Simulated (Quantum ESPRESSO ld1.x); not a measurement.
Sc2+, 19 electrons, occupied as [Ar] 3d1. Method: Dirac Kohn-Sham, PBE, spin-unpolarised, spherical densities, point nucleus; open shells are shared between the two j in proportion to 2j + 1; computed with ld1.x of Quantum ESPRESSO 7.5.

Unscreened Slater integrals over Kohn-Sham orbitals (hartree). Large and small components are both included.

| integral | value |
|---|---|
| F0(3d5/2,3d5/2) | 0.58697 |
| F2(3d5/2,3d5/2) | 0.26912 |
| F4(3d5/2,3d5/2) | 0.16696 |
| F0(3d5/2,3d3/2) | 0.58757 |
| F2(3d5/2,3d3/2) | 0.26938 |
| G2(3d5/2,3d3/2) | 0.26929 |
| G4(3d5/2,3d3/2) | 0.16706 |
| F0(3d5/2,3p3/2) | 0.66542 |
| F2(3d5/2,3p3/2) | 0.30975 |
| G1(3d5/2,3p3/2) | 0.38688 |
| G3(3d5/2,3p3/2) | 0.23135 |
| F0(3d5/2,3p1/2) | 0.66719 |
| G3(3d5/2,3p1/2) | 0.23151 |
| F0(3d5/2,3s1/2) | 0.68664 |
| G2(3d5/2,3s1/2) | 0.28935 |
| F0(3d3/2,3d3/2) | 0.58816 |
| F2(3d3/2,3d3/2) | 0.26963 |
| F0(3d3/2,3p3/2) | 0.66622 |
| F2(3d3/2,3p3/2) | 0.31020 |
| G1(3d3/2,3p3/2) | 0.38742 |
| G3(3d3/2,3p3/2) | 0.23168 |
| F0(3d3/2,3p1/2) | 0.66800 |
| G1(3d3/2,3p1/2) | 0.38803 |
| F0(3d3/2,3s1/2) | 0.68752 |
| G2(3d3/2,3s1/2) | 0.28989 |
| F0(3p3/2,3p3/2) | 0.77569 |
| F2(3p3/2,3p3/2) | 0.38955 |
| F0(3p3/2,3p1/2) | 0.77826 |
| G2(3p3/2,3p1/2) | 0.39067 |
| F0(3p3/2,3s1/2) | 0.80567 |
| G1(3p3/2,3s1/2) | 0.53524 |
| F0(3p1/2,3p1/2) | 0.78085 |
| F0(3p1/2,3s1/2) | 0.80853 |
| G1(3p1/2,3s1/2) | 0.53734 |
| F0(3s1/2,3s1/2) | 0.83942 |

Timing: the calculation behind this took 0.62 s of wall time on one thread (processor not recorded).
